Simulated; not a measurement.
Fm3+, 97 electrons, occupied as [Hg] 5f(5/2: 6, 7/2: 6) 6p(1/2: 1, 3/2: 4) (not the ground configuration).

All-electron calculation, Dirac Kohn-Sham, BLYP, spin-unpolarised, spherical densities, finite nucleus; Fermi nuclear charge, rms radius 5.89 fm (estimated from 0.836 A^(1/3) + 0.57 fm). Program: a radial shooting solver on a logarithmic mesh with Libxc functionals.

Energy parts (Ry):
total: -69759.6648
kinetic: 89779.3559
electron-nucleus: -183929.0606
Hartree: 25513.0548
exchange-correlation: -1123.0149

Orbitals (lengths in bohr, moments of r in powers of bohr; <r^-3> diverges for s and p1/2):
orbital	occ.	eigenvalue (Ry)	<r^-3>	<r>	<r^2>
1s1/2	2	-10449.82	-	0.01201	0.0002052
2s1/2	2	-2018.043	-	0.04948	0.002977
2p1/2	2	-1954.930	-	0.03950	0.002004
2p3/2	4	-1525.137	48070	0.05088	0.003159
3s1/2	2	-524.0087	-	0.1294	0.01934
3p1/2	2	-494.4138	-	0.1208	0.01718
3p3/2	4	-393.2435	12370	0.1412	0.02321
3d3/2	4	-346.5390	2221	0.1211	0.01722
3d5/2	6	-327.0967	1620	0.1270	0.01880
4s1/2	2	-141.1285	-	0.2792	0.08818
4p1/2	2	-127.2964	-	0.2760	0.08689
4p3/2	4	-99.83424	3419	0.3148	0.1126
4d3/2	4	-77.95712	586.6	0.3084	0.1096
4d5/2	6	-73.08141	414.9	0.3195	0.1174
4f5/2	6	-44.24585	107.6	0.3022	0.1062
4f7/2	8	-42.89180	99.50	0.3075	0.1098
5s1/2	2	-33.94676	-	0.5676	0.3604
5p1/2	2	-28.21783	-	0.5843	0.3837
5p3/2	4	-21.10436	879.4	0.6660	0.4981
5d3/2	4	-12.71184	129.3	0.7283	0.6026
5d5/2	6	-11.66106	89.53	0.7562	0.6498
6s1/2	2	-6.45648	-	1.247	1.737
6p1/2	1	-4.73374	-	1.380	2.139
6p3/2	4	-3.60019	131.1	1.632	2.993
5f5/2	6	-2.51764	12.49	1.064	1.375
5f7/2	6	-2.36868	11.16	1.099	1.470

The highest occupied level is 5f7/2 at -32.228 eV. The density falls to 0.001 e/bohr^3 at r = 3.37 bohr. The electron density at the nucleus is 1.218e+07 e/bohr^3.

The calculation behind this took 0.27 s (wall time) on one thread (processor not recorded).
